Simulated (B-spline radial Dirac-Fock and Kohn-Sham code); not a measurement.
## Two-hole binding energies of Pa⁵⁶⁺

System: the Pa⁵⁶⁺ ion, 1s2 2s2 2p6 3s2 3p6 3d10 4s2 4p5.

Input of the calculation (task.json; shells as n, l, electrons):

```json
{"items": [{
  "Z": 91,
  "q": 56,
  "cfg": [[1, 0, 2], [2, 0, 2], [2, 1, 6], [3, 0, 2], [3, 1, 6], [3, 2, 10], [4, 0, 2], [4, 1, 5]],
  "A": 231,
  "rrms": 5.6995,
  "do": ["binding", "quiet", "double"]
}]}
```

Run with: `python xray_run.py task.json out`

Level of theory: multi-electron Dirac-Fock with separately optimised hole states, Breit and Lamb-shift corrections added in first order; a radial atomic solver. U is the two-hole binding energy less the two single-hole energies, the effective repulsion of the holes after relaxation. Each two-hole energy is an average over J within one jj subconfiguration.

```
          holes  E(a) (eV)  E(b) (eV)  E(ab) (eV)  U (eV)
           1s⁻²   115811.1   115811.1    233684.7  2062.5
   1s⁻¹ 2p1/2⁻¹   115811.1    23512.2    140010.4   687.0
   1s⁻¹ 3p1/2⁻¹   115811.1     8066.3    124134.9   257.5
   1s⁻¹ 3d3/2⁻¹   115811.1     6666.7    122690.6   212.8
   1s⁻¹ 3d5/2⁻¹   115811.1     6490.7    122505.0   203.2
   2s⁻¹ 2p1/2⁻¹    24304.6    23512.2     48195.7   378.9
        2p1/2⁻²    23512.2    23512.2           ?       ?
   2s⁻¹ 3p1/2⁻¹    24304.6     8066.3     32576.6   205.7
   2s⁻¹ 3d3/2⁻¹    24304.6     6666.7     31177.3   206.1
   2s⁻¹ 3d5/2⁻¹    24304.6     6490.7     30993.8   198.4
2p1/2⁻¹ 3d3/2⁻¹    23512.2     6666.7     30384.7   205.8
        3p1/2⁻²     8066.3     8066.3     16298.5   166.0
        3d3/2⁻²     6666.7     6666.7     13499.0   165.7
3d3/2⁻¹ 3d5/2⁻¹     6666.7     6490.7     13321.8   164.5
```

Task: Give the missing two-hole energy and U.

Result: E(ab) = 47517.0 eV and U = 492.5 eV.
